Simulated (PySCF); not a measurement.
Radial density of U⁶⁷⁺ (uranium, charge +67)

BP86, [Ar] 3d7, high-spin 4F determinant. All numbers are calculated (PySCF 2.14, scalar relativity by spin-free X2C-1e, in an uncontracted even-tempered set (17 s from 20 bohr⁻², ratio 2.5; 13 p from 26 bohr⁻², ratio 2.5; 7 d from 26 bohr⁻², ratio 2.5; 4 f from 100 bohr⁻², ratio 2.7; 3 g from 150 bohr⁻², ratio 2.7)).

| r (bohr) | 4πr²ρ (e/bohr) | 4πr²(ρα − ρβ) |
| --- | --- | --- |
| 0.0120 | 125.6 | 0.0133 |
| 0.0202 | 116.9 | 0.1990 |
| 0.0340 | 163.9 | 1.7973 |
| 0.0573 | 143.7 | 9.7652 |
| 0.0963 | 116.0 | 23.7582 |
| 0.162 | 94.76 | 15.5454 |
| 0.272 | 7.150 | 1.1437 |
| 0.458 | 0.02379 | 0.0045 |

Densities and radii are taken from the X2C orbitals without a picture-change correction, which distorts them close to the nucleus.

Spin-orbit coupling is strong in this species (close to jj coupling), so the high-spin LS determinant is a model state, not a physical level.
